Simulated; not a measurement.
Species: neutral selenium. Configuration: [Ar] 3d10 4s2 4p3 4d1 (not the ground configuration). All-electron calculation, scalar-relativistic Kohn-Sham, r2SCAN, spin-unpolarised, spherical densities, finite nucleus; meta-GGA in the generalised Kohn-Sham scheme; Fermi nuclear charge, rms radius 4.14 fm. Program: a radial shooting solver on a logarithmic mesh with Libxc functionals.

Normalised radial functions P(r) = r R(r), r in bohr:

```
   r/bohr * 4d (the largest magnitude, 0.306, reaches the edge; | marks zero)
 0.003265                             *
 0.004497                             *
 0.006143                             *
  0.00846                             *
  0.01165                             *
  0.01592                             *
  0.02192                             *
  0.02995                             *
  0.04124                             *
  0.05679                             *
  0.07758                             |*
   0.1068                             |*
    0.146                             | *
    0.201                             |   *
   0.2768                             |    *
   0.3782                             |     *
   0.5208                             |    *
   0.7172                             | *
   0.9798                           * |
    1.349                      *      |
    1.843                *            |
    2.539            *                |
    3.496         *                   |
    4.776     *                       |
    6.577  *                          |
    9.058  *                          |
    12.37        *                    |
    17.04                  *          |
    23.28                          *  |
    32.06                             *
```

4d: eigenvalue -0.601 eV, 1 radial node at r = 0.869 bohr, <r> = 9.02 bohr, 90 % of the charge inside 14.6 bohr.

The run behind this took 0.12 s (wall time) on one thread (processor not recorded).
